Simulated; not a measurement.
`CBCBr` + `O[SiH2]N[SiH3]` → `CN([SiH3])[SiH2]O` + `BCBr`  (substitution at a C–B bond)

Gas-phase electronic energies from the program, PBE0-D4/def2-TZVP geometries. CCSD(T)/CBS adds triple-zeta CCSD(T) − MP2 to the extrapolated MP2 energy (def2 sets, frozen cores). Functionals use def2-TZVPP. For Br outer-core shells are correlated without core-valence functions, which leaves a few kJ/mol of doubt a bond. Scalar relativity is left out up to krypton. Each species was taken in one conformer, which may not be the lowest. Close contacts that the SMILES don't draw, and that count in the energies: Br···B 2.47 Å in `CBCBr`; Br···B 2.32 Å in `BCBr`.

(1) Is it downhill or uphill in electronic energy at CCSD(T)/CBS, and by how much? (Best estimate.)

(2) What do these levels give: ωB97X-V, ωB97M-V, PBE0, HF/def2-TZVPP, CCSD/def2-TZVPP, CCSD(T)/def2-TZVPP? (An estimate is asked.)

Largest T1 diagnostic among the species: 0.011.

## Answers

(1) The calculation gave: Uphill: ΔE = +90.7 kJ/mol.

(2) The calculation gave: ωB97X-V 88.5, ωB97M-V 90.7, PBE0 91.5, HF/def2-TZVPP 98.9, CCSD/def2-TZVPP 90.9, CCSD(T)/def2-TZVPP 88.3 kJ/mol.

In def2-TZVPP, CCSD(T) changes the Hartree–Fock value by −10.6 kJ/mol (the triples alone add −2.6 kJ/mol) and MP2 changes it by −9.3 kJ/mol. The D4 term adds −4.4 kJ/mol with B3LYP and −2.4 kJ/mol with PBE0; it sums over pairs of atoms, weighted by their polarisabilities, and B3LYP, whose exchange is more repulsive, gets the larger term.

B3LYP here is the variant with VWN-RPA as its local correlation; programs differ in this.

Wall-clock times of runs on species here (7 to 14 atoms): PBE0-D4/def2-TZVPP single point (4 runs), 1 to 10 s each on 2 to 4 threads, plus one NVIDIA H100 GPU for one of the runs; CCSD(T)/def2-TZVPP single point (4 runs), 11 s to 1.8 min each on 2 to 4 threads, plus one NVIDIA H100 GPU for one of the runs. They ran on various AMD EPYC and Arm Neoverse processors. The hosts and some GPUs were shared with other jobs. The program was a development build.
